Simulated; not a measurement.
The numbers below are computed, except where a source is named.
All-electron atom: No in [Rn] 5f13 6d2 7s1 (not the ground configuration). Level of theory: Dirac Kohn-Sham, PBEsol, spin-unpolarised, spherical densities, point nucleus; open shells fill j = l - 1/2 first (a radial shooting solver on a logarithmic mesh with Libxc functionals).

Unscreened Slater integrals over Kohn-Sham orbitals (hartree). Large and small components are both included. Empty in this configuration: 6d5/2.

| integral | value |
|---|---|
| F0(6d3/2,6d3/2) | 0.28601 |
| F2(6d3/2,6d3/2) | 0.13644 |
| F0(6d3/2,7s1/2) | 0.26392 |
| G2(6d3/2,7s1/2) | 0.11061 |
| F0(6d3/2,5f7/2) | 0.38589 |
| F2(6d3/2,5f7/2) | 0.098547 |
| G3(6d3/2,5f7/2) | 0.037850 |
| G5(6d3/2,5f7/2) | 0.028081 |
| F0(6d3/2,5f5/2) | 0.38727 |
| F2(6d3/2,5f5/2) | 0.095191 |
| G1(6d3/2,5f5/2) | 0.046714 |
| G3(6d3/2,5f5/2) | 0.034475 |
| F0(6d3/2,6d5/2) | 0.26430 |
| F2(6d3/2,6d5/2) | 0.12364 |
| G2(6d3/2,6d5/2) | 0.12297 |
| G4(6d3/2,6d5/2) | 0.077472 |
| F0(7s1/2,7s1/2) | 0.25212 |
| F0(7s1/2,5f7/2) | 0.32377 |
| G3(7s1/2,5f7/2) | 0.014912 |
| F0(7s1/2,5f5/2) | 0.32456 |
| G3(7s1/2,5f5/2) | 0.013712 |
| F0(7s1/2,6d5/2) | 0.24748 |
| G2(7s1/2,6d5/2) | 0.10937 |
| F0(5f7/2,5f7/2) | 0.87665 |
| F2(5f7/2,5f7/2) | 0.43068 |
| F4(5f7/2,5f7/2) | 0.28051 |
| F6(5f7/2,5f7/2) | 0.20584 |
| F0(5f7/2,5f5/2) | 0.89175 |
| F2(5f7/2,5f5/2) | 0.43880 |
| F4(5f7/2,5f5/2) | 0.28610 |
| G2(5f7/2,5f5/2) | 0.43796 |
| G4(5f7/2,5f5/2) | 0.28565 |
| G6(5f7/2,5f5/2) | 0.20975 |
| F0(5f7/2,6d5/2) | 0.34061 |
| F2(5f7/2,6d5/2) | 0.076324 |
| F4(5f7/2,6d5/2) | 0.035603 |
| G1(5f7/2,6d5/2) | 0.036732 |
| G3(5f7/2,6d5/2) | 0.026804 |
| G5(5f7/2,6d5/2) | 0.019958 |
| F0(5f5/2,5f5/2) | 0.90756 |
| F2(5f5/2,5f5/2) | 0.44777 |
| F4(5f5/2,5f5/2) | 0.29236 |
| F0(5f5/2,6d5/2) | 0.34159 |
| F2(5f5/2,6d5/2) | 0.073444 |
| F4(5f5/2,6d5/2) | 0.033555 |
| G1(5f5/2,6d5/2) | 0.032261 |
| G3(5f5/2,6d5/2) | 0.024206 |
| G5(5f5/2,6d5/2) | 0.018197 |
| F0(6d5/2,6d5/2) | 0.24625 |
| F2(6d5/2,6d5/2) | 0.11475 |
| F4(6d5/2,6d5/2) | 0.071919 |

The calculation behind this took 0.25 s on one thread of Intel Xeon Platinum 8375C. The host was shared with other jobs, which can slow a run.
